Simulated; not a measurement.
Reactions of CH₆BIOSi, SMILES `CB(O)[SiH2]I`.

Gas-phase electronic energies from the program, PBE0-D4/def2-TZVP geometries. CCSD(T)/CBS is the MP2 limit (def2-TZVPP, def2-QZVPP) plus CCSD(T) − MP2 in def2-TZVPP, frozen cores. This one scheme is used for every species. Functionals use def2-TZVPP. def2 core potentials past Kr. For I outer-core shells are correlated without core-valence functions, which leaves a few kJ/mol of doubt a bond. One conformer a species, not always the lowest.

```json
{"reaction": "`CB(O)[SiH2]I` + CH₃OH → `CB(O)CO` + `[SiH3]I`", "HF/CBS(def2) (eV)": "-0.22", "B2PLYP (eV)": "-0.14", "ωB97X-V (eV)": "-0.14"}
{"reaction": "`CB(O)[SiH2]I` + `CF` → `FC[SiH2]I` + `CBO`", "HF/CBS(def2) (eV)": "-0.05", "B2PLYP (eV)": "0.01", "ωB97X-V (eV)": "0.03"}
{"reaction": "`CB(O)[SiH2]I` + H₂S → `CB(O)S` + `[SiH3]I`", "HF/CBS(def2) (eV)": "-1.01", "B2PLYP (eV)": "-0.93", "ωB97X-V (eV)": "-0.89"}
{"reaction": "`CB(O)[SiH2]I` + CH₃OH → `COB(C)O` + `[SiH3]I`", "HF/CBS(def2) (eV)": "-1.81", "B2PLYP (eV)": "-1.64", "ωB97X-V (eV)": "-1.58"}
{"reaction": "`CB(O)[SiH2]I` + `CC` → `CC[SiH2]I` + `CBO`", "HF/CBS(def2) (eV)": "-0.24", "B2PLYP (eV)": "-0.16", "ωB97X-V (eV)": "-0.15"}
```

**Question.** Give the CCSD(T)/CBS values in the same order. (Estimate.)

**Answer.** The program gave: -0.11, 0.04, -0.88, -1.56, -0.16 eV.

Largest T1 diagnostic: 0.012, for `CB(O)S`.

Wall-clock times of runs on species here (3 to 12 atoms): PBE0-D4/def2-TZVPP single point (12 runs), 0.25 to 3.8 s each on 2 to 4 threads; CCSD(T)/def2-QZVPP single point (4 runs), 8 s to 4.8 min each on 2 threads. They ran on Arm Neoverse V1 or Intel Xeon Platinum 8559C (where recorded). Some hosts were shared, and the program was a development build.
